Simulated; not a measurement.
The numbers below are computed, except where a source is named.
Problem. The protactinium ion Pa12+ is in [Xe] 4f14 5d10 6s1. Level of theory: scalar-relativistic Kohn-Sham, PBEsol, spin-polarised, spherical densities, finite nucleus; Fermi nuclear charge, rms radius of each element as measured or else 0.836 A^(1/3) + 0.57 fm (a radial shooting solver on a logarithmic mesh with Libxc functionals). Open shells are filled with parallel spins first. One electron is removed from 5s, 5d, 6s, 5p in turn, with full relaxation. Which removal costs least, and what does each cost?

Solution. 6s 208.18 eV; 5d 275.67 eV; 5p 383.57 eV; 5s 483.41 eV. The 6s electron leaves first.

Cost: 5 timed runs behind this took 0.26 to 0.27 s of wall time each (median 0.26 s), on one thread (processor not recorded).
